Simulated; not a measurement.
Program: an electronic-structure code. Geometries: PBE0-D4/def2-TZVP. ΔE: electronic, gas phase. CCSD(T)/CBS adds triple-zeta CCSD(T) − MP2 to the extrapolated MP2 energy (def2 sets, frozen cores). This one scheme is used for every species. DFT in def2-TZVPP. B3LYP here is the variant with VWN-RPA as its local correlation; programs differ in this. Each species was taken in one conformer, which may not be the lowest.

Reaction (formal exchange of groups at the Si–N bond): `C#C[SiH2]N` + `C[SiH3]` → `C#C[SiH2][SiH2]C` + NH₃

(1) Is it downhill or uphill in electronic energy at CCSD(T)/CBS, and by how much? (An estimate is asked.)

(2) What do these levels give: PBE-D4, r2SCAN-D4, PBE0-D4, B3LYP-D4, ωB97X-V, ωB97M-V, PBE, r2SCAN, CCSD(T)/def2-TZVPP, MP2/def2-QZVPP, SCS-MP2/def2-QZVPP, CCSD/CBS(def2)? (Best estimate.)

Largest T1 diagnostic among the species: 0.012.

Answers

(1) The calculation gave: Uphill: ΔE = +0.50 eV.

(2) The calculation gave: PBE-D4 0.31, r2SCAN-D4 0.46, PBE0-D4 0.37, B3LYP-D4 0.50, ωB97X-V 0.51, ωB97M-V 0.56, PBE 0.36, r2SCAN 0.48, CCSD(T)/def2-TZVPP 0.51, MP2/def2-QZVPP 0.57, SCS-MP2/def2-QZVPP 0.61, CCSD/CBS(def2) 0.54 eV.

The D4 term adds −0.07 eV with B3LYP and −0.04 eV with PBE0; it sums over pairs of atoms, weighted by their polarisabilities, and B3LYP, whose exchange is more repulsive, gets the larger term. In def2-TZVPP, CCSD(T) changes the Hartree–Fock value by −0.24 eV (the triples alone add −0.03 eV) and MP2 changes it by −0.18 eV. From PBE to PBE0 (25 % exact exchange), in def2-TZVPP and without D4, ΔE moves by +0.06 eV.

Wall-clock times of runs on species here (4 to 13 atoms): PBE-D4/def2-TZVPP single point (4 runs), 0.75 to 3.7 s each on 2 to 4 threads; B3LYP-D4/def2-TZVPP single point (4 runs), 0.83 to 7 s each on 2 to 4 threads; CCSD(T)/def2-QZVPP single point, 10 s on 2 threads; CCSD(T)/def2-TZVPP single point (4 runs), 1.6 s to 2.6 min each on 2 to 4 threads. They ran on various AMD EPYC, Arm Neoverse and Intel Xeon processors. The hosts were shared, so the times are rough. The program was a development build.
